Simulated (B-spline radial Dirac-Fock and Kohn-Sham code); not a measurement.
**Ds⁹⁶⁺: eigenvalues, ΔSCF and the reference**

System: the Ds⁹⁶⁺ ion in the configuration 1s2 2s2 2p6 3s2 3p2 (predicted ground configuration).

The density-functional columns are spherical, spin-unpolarised Dirac-Kohn-Sham results without Breit or QED terms: −ε is minus the orbital energy of the initial state and ΔSCF the difference of two total energies. The reference in the last column comes from Dirac-Fock (average of configuration) total-energy differences with a finite nucleus, the Breit interaction including its frequency dependence, and self-energy and vacuum-polarisation corrections. All numbers are from a radial atomic solver, in eV; a selection of levels is shown. The Kohn-Sham columns are given as differences from the reference. For the 1s level of heavy atoms much of the gap between ΔSCF and the reference is the Breit and QED part, -1391.1 eV here; for other levels the error of the functional can be larger.

| level | LDA −ε − DF | LDA ΔSCF − DF | Dirac-Fock |
| --- | --- | --- | --- |
| 1s | +273.8 | +1430.3 | 192475.6 |
| 2s | -204.2 | +79.2 | 47059.8 |
| 2p1/2 | -53.9 | +313.0 | 46111.1 |
| 2p3/2 | -167.9 | +92.7 | 36237.3 |
| 3s | -51.5 | +59.6 | 18725.7 |
| 3p | -63.5 | +43.5 | 16593.1 |

Values without a named source are computed, but for edge energies of neutral atoms, which are taken from tables.
